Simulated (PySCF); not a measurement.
C5H13OPSi.
Z-matrix (Å and degrees, PBE0-D3(BJ)/def2-SVP geometry), rows numbered from 1:
```
C 
Si  1  1.8757
C   2  1.8930  1  112.02
C   3  1.5316  2  112.91  1   173.13
P   4  1.8273  3  115.03  2   -58.46
O   5  1.4951  4  115.03  3  -175.95
C   5  1.8263  4  105.62  3    56.53
C   7  1.5316  5  115.18  4   -56.56
H   1  1.1014  2  110.59  3   -58.64
H   1  1.1008  2  111.48  3    61.59
H   1  1.1012  2  110.84  3  -178.37
H   2  1.5007  1  110.55  3  -120.94
H   3  1.1030  2  109.86  1   -63.63
H   3  1.1051  2  107.91  1    51.18
H   4  1.1033  3  112.55  2  -179.44
H   4  1.1041  3  111.72  2    61.40
H   5  1.4352  4  101.72  3   -49.52
H   7  1.1032  5  105.37  4   178.67
H   7  1.1041  5  105.18  4    66.91
H   8  1.1028  2  109.94  1    63.39
H   8  1.1051  2  107.90  1   -51.57
```

NICS is the negative of the GIAO shielding at a point without a nucleus: at the ring centre (0) and 1 Å above and below it (1); zz is the component along the ring normal. Level: GIAO CAM-B3LYP/pcSseg-1 (PySCF, non-relativistic, gas phase) on the PBE0-D3(BJ)/def2-SVP geometry, one conformer.

Ring bond lengths (Å): Si2–C3 1.893, C3–C4 1.532, C4–P5 1.827, P5–C7 1.826, C7–C8 1.532, C8–Si2 1.893.

Task: Give the NICS values of each ring in ppm.

Result: 
| ring | type | NICS(0) | NICS(1), two faces | NICS(1)zz, two faces | rms pucker (Å) | centre to ring atoms, mean (Å) |
| --- | --- | --- | --- | --- | --- | --- |
| Si2–C3–C4–P5–C7–C8 | 6-membered ring with P and Si; formal bonds all single | -2.7 | -2.9 / -1.6 | 3.8 / 4.7 | 0.26 | 1.69 |

Task: What can be read from them?

Result: 
- Si2–C3–C4–P5–C7–C8: mean NICS(1)zz 4.2 ppm, deshielded. Si2, C3, C4, P5, C7, C8 have four or more neighbours; no verdict on aromaticity is drawn.

Task: What field does 11.7 T along the ring normal induce along that normal at the first NICS(1) probe listed for ring Si2–C3–C4–P5–C7–C8, 1 Å off the ring?

Result: NICSzz × B0 = 3.8 ppm × 11.7 T = 44 μT, along the applied field.

Task: How do the values depend on the level or the medium?

Result: 
| level | NICS(0), Si2–C3–C4–P5–C7–C8 | mean NICS(1)zz, Si2–C3–C4–P5–C7–C8 |
| --- | --- | --- |
| CAM-B3LYP/pcSseg-1, gas | -2.7 | 4.2 |
| PBE0/pcSseg-1, gas | -2.8 | 4.2 |
| PBE0/pcSseg-1, IEF-PCM chloroform | -2.9 | 4.3 |

The geometry is the same throughout; the continuum's cavity takes Bondi-type radii × 1.2.

The run took 98 s on one thread of an Arm Neoverse N1, shared host with 64 logical CPUs at a one-minute load of 60, and the process peaked at 1.2 GiB of memory. This is the whole shielding run at CAM-B3LYP/pcSseg-1, SCF included.
